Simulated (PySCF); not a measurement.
A GIAO shielding run with PySCF 2.14 (density fitting, non-relativistic, gas phase) on `N(C)C[C@@H]([SiH3])[Si@H](C)F`, C$_{4}$H$_{14}$FNSi$_{2}$:

```
$ OMP_NUM_THREADS=1 python probes_run.py task.json out

{"job": {"kind": "nmr", "xc": "PBE0", "basis": "pcSseg-1"}, "charge": 0, "multiplicity": 1}
C      2.785520    -0.025441     0.394648
N      1.626775    -0.754580     0.866850
C      0.396793     0.024117     0.852046
C     -0.199985    -0.077825    -0.549766
Si     0.238265    -1.853631    -1.119859
Si    -2.040883     0.351947    -0.598305
C     -2.432546     2.037703     0.177496
F     -2.808324    -0.743852     0.319753
H      2.619756     0.279812    -0.637204
H      3.654693    -0.680348     0.424449
H      2.998829     0.873789     0.991817
H      1.815072    -1.110473     1.799024
H     -0.290955    -0.431116     1.568390
H      0.564016     1.069460     1.159909
H      0.326089     0.616586    -1.209685
H     -0.055823    -2.821380    -0.070257
H     -0.624418    -2.141211    -2.279984
H      1.616169    -1.953772    -1.597005
H     -2.645134     0.199372    -1.916465
H     -3.505525     2.192954     0.241467
H     -2.032471     2.113102     1.185292
H     -2.016325     2.854172    -0.404247
```

Hardware: 1 thread of an Arm Neoverse N1, shared host. The job also computes population analyses, field gradients.

Q: How large is the calculation?

A: 82 electrons, 220 basis functions and 1183 auxiliary functions.

Q: How long does it take, and how much memory does it need?

A: 81 s of wall time, with 12 SCF cycles and 4 response iterations; peak memory 1.1 GiB. Times on a shared host scatter by some tens of per cent.
